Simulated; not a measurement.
Polarisabilities and homonuclear dispersion coefficients (atomic units). Method: non-relativistic Kohn-Sham, exchange-only LDA, spin-polarised, spherical densities, point nucleus; open shells are filled with parallel spins first; computed with a radial shooting solver on a logarithmic mesh with Libxc functionals. Response by self-consistent Sternheimer equations with the Hartree and adiabatic exchange-only LDA kernel. For heavy and open-shell atoms this level of theory can miss by tens of per cent. "Uncoupled" leaves out the induced potential. Quadrupole and octupole values are given only where no p, d or f shell is open. The Sternheimer factor gamma scales a distant field gradient at the nucleus by 1 - gamma.

| species | configuration | alpha1 (bohr^3) | alpha1, uncoupled | alpha2 (bohr^5) | alpha3 (bohr^7) | C6 | C8 | Sternheimer gamma | recommended alpha1 |
|---|---|---|---|---|---|---|---|---|---|
| Cr | [Ar] 3d5 4s1 | 73.11 | 118.7 | - | - | 617.5 | - | - | 83 +/- 12 |
| Cr+ | [Ar] 3d5 | 16.16 | 20.13 | - | - | 61.91 | - | - | - |
| Cr2+ | [Ar] 3d4 | 4.854 | 5.928 | - | - | 14.62 | - | - | - |
| Cr3+ | [Ar] 3d3 | 2.269 | 2.932 | - | - | 5.779 | - | - | - |
| Cr4+ | [Ar] 3d2 | 1.395 | 1.946 | - | - | 3.024 | - | - | - |
| Cr5+ | [Ar] 3d1 | 1.017 | 1.529 | - | - | 1.862 | - | - | - |
| Cr6+ | [Ar] | 0.8237 | 1.326 | 0.7366 | 1.407 | 1.275 | 7.050 | -6.65 | - |

Recommended values: Schwerdtfeger and Nagle, table of static dipole polarisabilities (2023 update), measured or computed.

Timing: 7 timed runs behind this took 0.4 to 0.61 s of wall time each (median 0.52 s), on one thread (processor not recorded).
